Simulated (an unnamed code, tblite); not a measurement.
Removing an electron: Cd(CN)2 (CdC2N2). Charge 0, multiplicity 1. Geometry: r2SCAN-D4/def2-SVP. The unnamed code, gas phase; energy differences of separate SCF runs; the oxidised species was run as a doublet alone.

```
atom   x (Å)   y (Å)   z (Å)
 Cd1   0.000  -0.002  -0.007
  C2  -0.467   1.928  -0.481
  N3  -0.734   3.032  -0.745
  C4   0.466  -1.929   0.475
  N5   0.734  -3.029   0.759
```

In the def2 sets Cd takes a core potential; there is no spin–orbit coupling. The xTB rows come from tblite.

(1) Estimate orbital energies and vertical ionisation energies at: GFN1-xTB; GFN2-xTB; PBE-D4/def2-TZVP; r2SCAN-D4/def2-TZVP; PBE0-D4/def2-TZVP.

Answers

(1) 
```
              level  −HOMO (eV)  vertical IE (eV)  −LUMO (eV)  HOMO–LUMO gap (eV)
           GFN1-xTB       11.74             14.65        6.76                4.99
           GFN2-xTB       11.00             14.50        6.62                4.38
   PBE-D4/def2-TZVP        8.52             11.49        3.04                5.48
r2SCAN-D4/def2-TZVP        8.93             11.69        2.82                6.10
  PBE0-D4/def2-TZVP        9.98             12.02        2.27                7.72
```

 Raw xTB energy differences between charge states are shifted by several eV; the methods need an empirical correction for them.

Run times (inputs of 5 atoms), wall time on Arm Neoverse V2: r2SCAN-D4/def2-TZVP single point in the unnamed code (2 runs), 2.3 to 20 s each on 4 threads. Each time covers all that its run computed. The hosts were shared, so the times are rough. The unnamed code was a development build.
